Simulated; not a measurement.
Bk, 97 electrons, occupied as [Rn] 5f9 7s2.

Method: scalar-relativistic Kohn-Sham, LDA (Slater exchange, Perdew-Wang correlation), spin-polarised, spherical densities, finite nucleus; open shells are filled with parallel spins first (spin-orbit coupling, left out, can overturn this in heavy ions); Fermi nuclear charge, rms radius 5.82 fm (estimated from 0.836 A^(1/3) + 0.57 fm); hard spherical wall at 3.5 bohr; computed with a radial shooting solver on a logarithmic mesh with Libxc functionals.

Energy parts (hartree):
part                       energy
total                 -32030.9639
kinetic                38516.8600
electron-nucleus      -81931.9895
Hartree                11889.5576
exchange-correlation    -505.3920

Orbitals (lengths in bohr, moments of r in powers of bohr; <r^-3> diverges for s and p1/2; r(90%) holds 90 % of the orbital's charge):
orbital	occ.	eigenvalue (hartree)	<r^2>	<r^-3>	<r>	r(90%)
1s up	1	-4849.002	0.0002250	-	0.01261	0.0235
1s down	1	-4849.002	0.0002250	-	0.01261	0.0235
2s up	1	-925.1930	0.003336	-	0.05288	0.0828
2s down	1	-925.1918	0.003336	-	0.05288	0.0828
2p up	3	-754.1669	0.003070	59640	0.05001	0.0819
2p down	3	-754.1657	0.003070	59640	0.05001	0.0819
3s up	1	-237.1391	0.02139	-	0.1366	0.201
3s down	1	-237.1183	0.02139	-	0.1366	0.201
3p up	3	-190.2418	0.02342	14770	0.1420	0.213
3p down	3	-190.2201	0.02342	14770	0.1420	0.213
3d up	5	-152.6654	0.01959	1561	0.1295	0.200
3d down	5	-152.6478	0.01959	1561	0.1295	0.200
4s up	1	-61.82750	0.09757	-	0.2941	0.420
4s down	1	-61.81210	0.09757	-	0.2941	0.420
4p up	3	-46.53349	0.1155	3996	0.3191	0.460
4p down	3	-46.51920	0.1155	3995	0.3190	0.460
4d up	5	-32.24913	0.1252	388.9	0.3300	0.487
4d down	5	-32.23339	0.1252	388.9	0.3300	0.487
4f up	7	-17.52045	0.1204	88.87	0.3216	0.495
4f down	7	-17.49852	0.1203	88.88	0.3215	0.495
5s up	1	-13.67387	0.4045	-	0.6015	0.848
5s down	1	-13.60663	0.4033	-	0.6006	0.847
5p up	3	-8.81475	0.5198	1006	0.6805	0.967
5p down	3	-8.73114	0.5181	1011	0.6793	0.966
5d up	5	-4.01700	0.7124	80.98	0.7918	1.15
5d down	5	-3.92004	0.7104	81.51	0.7905	1.15
5f up	7	0.27778	1.728	8.753	1.202	1.94
5f down	2	0.37068	1.791	8.565	1.221	1.99
6s up	1	-1.61123	2.000	-	1.338	1.91
6s down	1	-1.52260	2.029	-	1.347	1.93
6p up	3	-0.50028	2.989	151.3	1.643	2.35
6p down	3	-0.43436	3.048	145.6	1.660	2.37
6d up	0	0.53148	4.388	9.612	2.015	2.73
6d down	0	0.57250	4.449	9.228	2.030	2.74
6f up	0	1.63659	5.173	4.016	2.144	2.93
6f down	0	1.67202	5.152	4.182	2.134	2.93
7s up	1	0.74084	5.327	-	2.207	2.92
7s down	1	0.77486	5.340	-	2.209	2.92
7p up	0	1.40236	5.335	135.0	2.179	2.98
7p down	0	1.44114	5.318	136.0	2.174	2.98

The highest occupied level is 7s down at 21.085 eV. The configuration is held as typed, so some empty levels lie below it. The electron density at the nucleus is 1.05e+07 e/bohr^3 (large components only). Summed over all electrons, <r^2> = 63.75 bohr^2, which gives a Langevin (diamagnetic) susceptibility term of -50.5 x 10^-6 cm^3/mol. Spin moment in Bohr magnetons: 5.

The run behind this took 0.23 s (wall time) on one thread (processor not recorded).
